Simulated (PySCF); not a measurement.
**Lr⁸⁷⁺: ionisation energy**

Lr⁸⁷⁺ [Ne] 3s2 3p4 (3P) → Lr⁸⁸⁺ [Ne] 3s2 3p3 (4S), as a difference of total energies. Computed with PySCF 2.14 in an uncontracted even-tempered set (16 s from 33 bohr⁻², ratio 2.5; 13 p from 43 bohr⁻², ratio 2.5; 4 d from 170 bohr⁻², ratio 2.7; 4 f from 250 bohr⁻², ratio 2.7), with the spin-free X2C one-electron Hamiltonian (Gaussian nucleus). Correlated levels: outer shells: 1s2 frozen; virtual orbitals above 40 to 60 times the deepest correlated orbital energy dropped. The calculations carry no spin-orbit coupling.

```csv
method,ionisation energy (eV)
UHF,13596.9
LDA,13598.4
PBE,13601.5
PBE0,13600.9
r2SCAN,13601.0
BHandHLYP,13600.6
M06-L,13599.1
MP2 (outer shells),13598.4
SCS-MP2 (outer shells),13598.4
```

Spin-orbit coupling is strong in these open shells (close to jj coupling). The scalar numbers leave it out and a first-order estimate fails, so it can dominate the gap to the real levels.

The ground level that NIST lists for one species does not belong to the high-spin term computed here, so part of any gap is the choice of state.

Breit and QED terms and the two-electron picture change are absent.

For comparison: 13090 ± 250 eV (theoretical estimate listed by NIST; NIST Atomic Spectra Database, ionization energies).
